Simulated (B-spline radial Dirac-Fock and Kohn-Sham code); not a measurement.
**Compton profile of Md⁴⁴⁺**

System: the Md⁴⁴⁺ ion in the configuration 1s2 2s2 2p6 3s2 3p6 3d10 4s2 4p6 4d10 4f11.

Input file task.json (cfg lists n, l and occupation; rrms is the nuclear radius in fm):

```json
{"items": [{
  "Z": 101,
  "q": 44,
  "cfg": [[1, 0, 2], [2, 0, 2], [2, 1, 6], [3, 0, 2], [3, 1, 6], [3, 2, 10], [4, 0, 2], [4, 1, 6], [4, 2, 10], [4, 3, 11]],
  "A": 258,
  "rrms": 5.8921,
  "do": ["scatter"],
  "s": [0.0, 0.03, 0.04, 0.06, 0.07, 0.09, 0.11, 0.15, 0.19, 0.24, 0.3, 0.38, 0.49, 0.62, 0.8, 1.02, 1.29, 1.65, 2.1, 2.68, 3.42, 4.36, 5.56],
  "pz": [0, 0.1, 0.2, 0.3, 0.4, 0.5, 0.6, 0.8, 1.0, 1.2, 1.4, 1.6, 1.8, 2.0, 2.5, 3.0, 4.0, 5.0, 7.0, 10.0, 15.0, 20.0, 30.0, 40.0, 60.0, 100.0],
  "hv_scatter": [5000, 8047.8, 10000, 20000, 50000, 100000, 200000, 1000000]
}]}
```

Run with: `python xray_run.py task.json out`

Calculated with a radial finite-basis atomic code, using the impulse approximation on configuration-average Dirac-Fock orbitals. pz is in atomic units of momentum; subshell profiles are per electron, for a selection of subshells; open shells are spread over both j values by their weights.

| pz | J total | J 2p1/2 | J 3p1/2 | J 3d3/2 | J 4f7/2 |
| --- | --- | --- | --- | --- | --- |
| 0 | 2.116 | 0.0109 | 0.0292 | 0.0214 | 0.0373 |
| 0.8 | 2.109 | 0.0109 | 0.0292 | 0.0214 | 0.0373 |
| 1 | 2.105 | 0.0109 | 0.0292 | 0.0214 | 0.0373 |
| 1.2 | 2.101 | 0.0109 | 0.0292 | 0.0214 | 0.0373 |
| 1.4 | 2.095 | 0.0109 | 0.0292 | 0.0214 | 0.0373 |
| 1.6 | 2.088 | 0.0109 | 0.0292 | 0.0214 | 0.0373 |
| 1.8 | 2.080 | 0.0109 | 0.0292 | 0.0214 | 0.0373 |
| 2 | 2.072 | 0.0109 | 0.0292 | 0.0214 | 0.0373 |
| 2.5 | 2.045 | 0.0109 | 0.0292 | 0.0214 | 0.0373 |
| 3 | 2.013 | 0.0109 | 0.0291 | 0.0214 | 0.0373 |
| 4 | 1.926 | 0.0109 | 0.0290 | 0.0214 | 0.0372 |
| 5 | 1.812 | 0.0109 | 0.0286 | 0.0214 | 0.0370 |
| 7 | 1.522 | 0.0109 | 0.0274 | 0.0213 | 0.0350 |
| 10 | 1.068 | 0.0108 | 0.0235 | 0.0206 | 0.0271 |
| 15 | 0.5808 | 0.0105 | 0.0142 | 0.0173 | 0.0116 |
| 20 | 0.3461 | 0.00989 | 0.00650 | 0.0123 | 0.00385 |
| 30 | 0.1459 | 0.00786 | 0.00130 | 0.00443 | 0.000390 |
| 40 | 0.07209 | 0.00553 | 0.00104 | 0.00136 | 4.77e-05 |
| 60 | 0.02428 | 0.00230 | 0.000667 | 0.000143 | 1.43e-06 |
| 100 | 0.006101 | 0.000408 | 0.000127 | 4.39e-06 | < 1e-6 |

J(0) = 2.116. The 4d5/2 subshell gives the largest part, 14 %.

Mean momentum ⟨p⟩ by subshell (a.u.): 1s1/2 135, 2s1/2 47.9, 2p1/2 61.5, 2p3/2 46.2, 3s1/2 23.3, 3p1/2 27.7, 3p3/2 23.1, 3d3/2 27.7, 3d5/2 26.5, 4s1/2 12.9, 4p1/2 14.6, 4p3/2 12.8, 4d3/2 14.5, 4d5/2 14.0, 4f5/2 15.7, 4f7/2 15.5.
